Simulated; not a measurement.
Reactions of FH4InO2Si (`[OH][In]([F])[O][SiH3]`).

Gas-phase electronic energies from the program, PBE0-D4/def2-TZVP geometries. CBS: MP2 limit from def2 TZ/QZ plus the TZ coupled-cluster correction, frozen cores. This one scheme is used for every species, atoms too. No spin–orbit coupling; open shells (•) take unrestricted orbitals. Spin–orbit coupling would lower the free atoms: a little for F. Elements past krypton have def2 core potentials. For Br, In outer-core shells are correlated without core-valence functions, so the limit isn't a true one: a few kJ/mol of doubt a bond, and 10 to 20 or more in all where bonds break to atoms. Scalar relativity is left out up to krypton. Each species was taken in one conformer, which may not be the lowest.

Order these by ΔE at CCSD(T)/CBS, lowest first. (Estimate.)
A. `[OH][In]([F])[O][SiH3]` → F• + `[OH][In][O][SiH3]`•
B. `[OH][In]([F])[O][SiH3]` + `O[SiH3]` → `[F][In]([O][SiH3])[O][SiH3]` + H₂O
C. `[OH][In]([F])[O][SiH3]` + `[CH3][AlH][OH]` → `[CH3][Al]([OH])[SiH3]` + `[OH][In]([OH])[F]`
D. `[OH][In]([F])[O][SiH3]` + H₂O → `[OH][In]([OH])[O][SiH3]` + H–F
E. `[OH][In]([F])[O][SiH3]` + HCl → `[OH][In]([Cl])[O][SiH3]` + H–F
F. `[OH][In]([F])[O][SiH3]` + HBr → `[OH][In]([F])[Br]` + `O[SiH3]`
G. `[OH][In]([F])[O][SiH3]` + H₂S → `[F][In]([SH])[O][SiH3]` + H₂O
H. `[OH][In]([F])[O][SiH3]` → `[F][In][O][SiH3]`• + `[OH]`•

F (-21.2 kcal/mol), G (-17.4 kcal/mol), E (-15.1 kcal/mol), B (-3.9 kcal/mol), D (+5.8 kcal/mol), C (+22.3 kcal/mol), H (+88.9 kcal/mol), A (+111.3 kcal/mol).

Largest T1 diagnostic: 0.020, for `[OH][In][O][SiH3]`•.

Wall-clock times of runs on species here (2 to 12 atoms): PBE0-D4/def2-TZVP relaxation (18 runs), 0.6 s to 3.7 min each on 2 to 4 threads, plus one NVIDIA H100 GPU for one of the runs; PBE0-D4/def2-TZVP vibrational analysis (16 runs), 0.8 s to 4.5 min each on 2 to 4 threads. They ran on various AMD EPYC, Arm Neoverse and Intel Xeon processors (where recorded). Some hosts and some GPUs were shared, so the times are rough. The program was a development build.
